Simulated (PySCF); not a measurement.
C5H6Si. Atoms are numbered in the order given.

```xyz
12

Si     0.4719     0.3855     0.0000
C     -0.4513     2.0182     0.0000
C      0.0304    -0.5891    -1.4960
C     -0.2685    -1.2135    -2.4972
C      0.0304    -0.5891     1.4960
C     -0.2685    -1.2135     2.4972
H      1.9439     0.6063     0.0000
H     -0.1920     2.6061    -0.8945
H     -1.5382     1.8441     0.0000
H     -0.1920     2.6061     0.8945
H     -0.5315    -1.7689    -3.3791
H     -0.5315    -1.7689     3.3791
```

Geometry optimised at B3LYP-D3(BJ)/def2-SVP.

Computed with PBE/def2-TZVP (PySCF).

ESP charges are fitted to the potential on shells at 1.4 to 2.0 van der Waals radii. Atomic charges (e):

```tsv
atom	Löwdin	meta-Löwdin	ESP fit	IAO	Mulliken
Si1	0.28	0.77	0.75	0.94	0.24
C2	___	-0.59	-0.78	-0.73	-0.46
C3	-0.17	-0.28	-0.19	-0.32	-0.13
C4	___	-0.15	-0.33	-0.18	-0.13
C5	-0.17	-0.28	-0.19	-0.32	-0.13
C6	___	-0.15	-0.33	-0.18	-0.13
H7	0.00	-0.08	-0.14	-0.11	-0.02
H8	___	0.14	0.20	0.17	0.14
H9	___	0.14	0.22	0.17	0.14
H10	___	0.14	0.20	0.17	0.14
H11	0.13	0.18	0.29	0.20	0.17
H12	0.13	0.18	0.29	0.20	0.17
```

Some entries are withheld; supply them. (Estimate from the structure and the level; the computed values follow.)


- C2, Löwdin: -0.42
- C4, Löwdin: -0.09
- C6, Löwdin: -0.09
- H8, Löwdin: 0.14
- H9, Löwdin: 0.14
- H10, Löwdin: 0.14

Computed Mayer and Wiberg (Löwdin basis) orders of the bonds:
```json
[
 {"bond": "Si1–C2", "Mayer": "1.01", "Wiberg": "1.19"},
 {"bond": "Si1–C3", "Mayer": "1.07", "Wiberg": "1.12"},
 {"bond": "C3–C4", "Mayer": "2.60", "Wiberg": "2.99"},
 {"bond": "Si1–C5", "Mayer": "1.07", "Wiberg": "1.12"},
 {"bond": "C5–C6", "Mayer": "2.60", "Wiberg": "2.99"},
 {"bond": "Si1–H7", "Mayer": "0.91", "Wiberg": "0.85"},
 {"bond": "C2–H8", "Mayer": "0.94", "Wiberg": "0.90"},
 {"bond": "C2–H9", "Mayer": "0.94", "Wiberg": "0.90"},
 {"bond": "C2–H10", "Mayer": "0.94", "Wiberg": "0.90"},
 {"bond": "C4–H11", "Mayer": "0.99", "Wiberg": "0.92"},
 {"bond": "C6–H12", "Mayer": "0.99", "Wiberg": "0.92"}
]
```
